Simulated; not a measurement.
Abridged output of a molecular run:

```
Functional definition: HF
1524 factors; integrals over basis functions are off by at most 1.0e-3 eV
mean field evaluation 1: about -27891.4316 eV, gradient 4.2e1 eV
mean field evaluation 2: about -27891.7137 eV, gradient 4.2e1 eV
mean field evaluation 4: about -27895.1463 eV, gradient 3.6e0 eV
mean field evaluation 8: about -27895.2025 eV, gradient 1.9e-1 eV
mean field -27895.20264518 eV, -1025.1297891628 hartree, gradient 2.6e-6 eV, S^2 0.000000; 0 other end points of the search recorded, 0 dependent functions left out
14 core orbitals not correlated: weight in the atoms' cores, before any rotation towards them, 1.000 or more for the frozen orbitals, at most 0.000 for the correlated occupied ones
reference -27895.20264518 eV, -1025.1297891628 hartree; 18, 18 occupied and 218, 218 virtual orbitals, 1524 factors
second order -30.31952016 eV of doubles, -0.00000000 eV of singles
cycle   1  -30.53945082 eV  change   -2.2e-1 eV  update   1.1e-1
cycle   2  -31.16624364 eV  change   -6.3e-1 eV  update   3.2e-2
cycle   3  -31.31702816 eV  change   -1.5e-1 eV  update   1.7e-2
cycle   4  -31.30208358 eV  change    1.5e-2 eV  update   4.1e-3
cycle   5  -31.30018259 eV  change    1.9e-3 eV  update   1.7e-3
cycle   6  -31.30154861 eV  change   -1.4e-3 eV  update   5.1e-4
cycle   7  -31.30151097 eV  change    3.8e-5 eV  update   2.0e-4
cycle   8  -31.30139630 eV  change    1.1e-4 eV  update   5.9e-5
cycle   9  -31.30142108 eV  change   -2.5e-5 eV  update   2.5e-5
perturbative correction -1.16994476 eV, -0.0429946768 hartree
Total energy: -27927.67401102 eV, -1026.3230898475 hartree
```

Its atoms:

Cartesian coordinates in Å:
```
C 1.3167 0.8445 -0.1271
C 0.5067 -0.1245 -0.5454
Si -1.1021 -0.4545 0.2574
F -1.3389 0.5762 1.4327
F -2.3031 -0.2872 -0.7567
Cl -1.2211 -2.3298 1.0169
H 2.2739 1.0356 -0.6027
H 1.0569 1.4869 0.7084
H 0.8111 -0.7472 -1.3834
```

(1) Which basis set was used?
A. def2-TZVPP
B. cc-pV(D+d)Z
C. cc-pV(Q+d)Z
D. def2-TZVPPD

(2) Write the keys of the input that set method, charge and spin (a neutral closed shell needs none for the last two).

Results:

(1) A. It gives 250 functions.

(2) 
```yaml
correlation: {method: ccsd_t}
```

Wall time of a run on this molecule (9 atoms): CCSD(T)/def2-TZVPP single point, 3 min. It ran on 4 threads (processor not recorded). The program was a development build.
